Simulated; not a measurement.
Consider the formal exchange of groups at the Sn–Si bond: `FC[SiH2][SnH3]` + `CCO` → `OC[CH2][SnH3]` + `FC[SiH3]`.

Program: an electronic-structure code. Geometries: PBE0-D4/def2-TZVP. ΔE: electronic, gas phase. CBS: MP2 limit from def2 TZ/QZ plus the TZ coupled-cluster correction, frozen cores. DFT in def2-TZVPP. def2 core potentials past Kr. For Sn outer-core shells are correlated without core-valence functions, which leaves a few kJ/mol of doubt a bond. One conformer a species, not always the lowest.

Q: Is it downhill or uphill in electronic energy at CCSD(T)/CBS, and by how much? (An estimate is asked.)

A: the program gave: Uphill: ΔE = +49.0 kJ/mol.

Q: What do these levels give: PBE0-D4, B2PLYP, r2SCAN, SCS-MP2/def2-TZVPP, HF/def2-QZVPP, MP2/CBS(def2)? (An estimate is asked.)

A: Computed: PBE0-D4 60.8, B2PLYP 50.9, r2SCAN 57.4, SCS-MP2/def2-TZVPP 42.5, HF/def2-QZVPP 49.9, MP2/CBS(def2) 45.6 kJ/mol.

Largest T1 diagnostic among the species: 0.013.

In def2-TZVPP, CCSD(T) changes the Hartree–Fock value by −3.5 kJ/mol (the triples alone add −0.7 kJ/mol) and MP2 changes it by −6.9 kJ/mol.

Wall-clock times of runs on species here (8 to 12 atoms): PBE0-D4/def2-TZVPP single point (4 runs), 1.7 to 2.5 s each; CCSD(T)/def2-TZVPP single point (4 runs), 23 s to 2.9 min each. They ran on 2 to 4 threads of Arm Neoverse V2 (where recorded). Some hosts were shared, so the times are rough. The program was a development build.
